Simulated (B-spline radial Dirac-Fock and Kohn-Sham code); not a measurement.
## The L3-M45M45 Auger spectrum of Hs

System: the Hs atom, configuration [Rn] 5f14 6d6 7s2 (predicted ground configuration).

The computed values come from a radial atomic solver: Dirac-Fock (average of configuration) total-energy differences with a finite nucleus, the Breit interaction including its frequency dependence, and self-energy and vacuum-polarisation corrections. The two-hole levels come from diagonalising the Coulomb interaction among the jj configurations; intensities are independent-particle Coulomb rates. Kinetic energies are from the vacuum level. No correlation. Open outer shells are spectators and are not coupled to the holes.

```csv
kinetic energy (eV),J,leading jj holes (weight),leading LS term (weight),intensity (%)
12918.3,0,M4M4 (1.00),³P0 (0.57),0.5
12955.2,2,M4M4 (1.00),³F2 (0.65),2.6
13316.1,4,M4M5 (1.00),¹G4 (0.82),47.3
13317.1,1,M4M5 (1.00),³P1 (1.00),0.4
13324.2,2,M4M5 (1.00),³P2 (0.51),6.1
13339.4,3,M4M5 (1.00),³F3 (1.00),8.2
13665.0,0,M5M5 (1.00),¹S0 (0.57),1.4
13696.9,2,M5M5 (1.00),¹D2 (0.48),7.5
13709.9,4,M5M5 (1.00),³F4 (0.82),26.0
```

The strongest line, by its leading LS label ¹G4, lies at 13316.1 eV. The mean weight of the leading component is 1.00 in jj and 0.71 in LS coupling, so jj labels describe these levels better.
